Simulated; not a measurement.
Md2+, configuration [Rn] 5f13. Calculated with a radial shooting solver on a logarithmic mesh with Libxc functionals: Dirac Kohn-Sham, BLYP, spin-unpolarised, spherical densities, finite nucleus; open shells fill j = l - 1/2 first; Fermi nuclear charge, rms radius 5.89 fm (estimated from 0.836 A^(1/3) + 0.57 fm).

X-ray form factor f0, the Fourier transform of the density (f0(0) = 99):

sin(theta)/lambda (1/angstrom),f0 (electrons)
0.05,98.053
0.1,95.384
0.15,91.437
0.2,86.756
0.25,81.825
0.3,76.989
0.4,68.283
0.5,61.111
0.6,55.250
0.8,46.276
1,39.698
1.25,33.454
1.5,28.434
2,20.772

The run behind this took 0.21 s of wall time on one thread (processor not recorded).
